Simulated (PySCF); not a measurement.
**How the method changes the constants of FrSi**

State: ⁴Σ⁻ (quartet), unpaired electrons σ ↑, π ↑↑. Set-up: basis Fr cc-pVTZ-X2C, Si cc-pVTZ-DK; spin-free X2C with a Gaussian nucleus; PySCF 2.14. De refers to Fr + Si in their high-spin ground configurations, without counterpoise correction. The functionals are run spin-unrestricted. A positive dipole means Fr(−)Si(+).

```csv
Level,Re (Å),ωe (cm⁻¹),De (eV),μ (D),"CPU s a point (SCF and correlation, without the integrals)"
UHF,3.497,147,1.13,-12.02,3.9
UHF-MP2,3.321,159,1.61,n/a,7.8
UHF-SCS-MP2,3.347,157,1.45,n/a,n/a
UHF-CCSD,3.347,156,1.52,n/a,n/a
UHF-CCSD(T),3.336,157,1.58,n/a,230
PBE,3.327,150,1.67,-8.63,4.4
PW91,3.324,150,1.70,-8.65,3
r²SCAN,3.346,152,1.80,-9.85,5.7
TPSSh,3.338,154,1.76,-9.58,8.1
B3LYP,3.381,147,1.36,-9.24,7.5
PBE0,3.326,157,1.66,-9.61,7.4
BHandHLYP,3.380,153,1.30,-10.24,5.5
ωB97M-V,3.359,155,1.57,-10.18,110
```

The bond length runs from 3.321 Å (UHF-MP2) to 3.497 Å (UHF). De spans 1.13 eV (UHF, mean field) to 1.80 eV (r²SCAN, meta-GGA). Correlation at CCSD(T) changes the Hartree–Fock bond energy by +0.45 eV; the triples alone change it by +0.06 eV.

Correlated steps freeze 39 core orbitals. These are scalar-relativistic numbers at best; spin–orbit coupling would shift them, the dissociation energy most. The state was picked by a PBE0 search and need not be the measured ground state.

The whole job (state search and all levels along the bond) took about 49 min on 2 threads of Arm Neoverse N1 (shared host), peak memory 5.1 GiB.
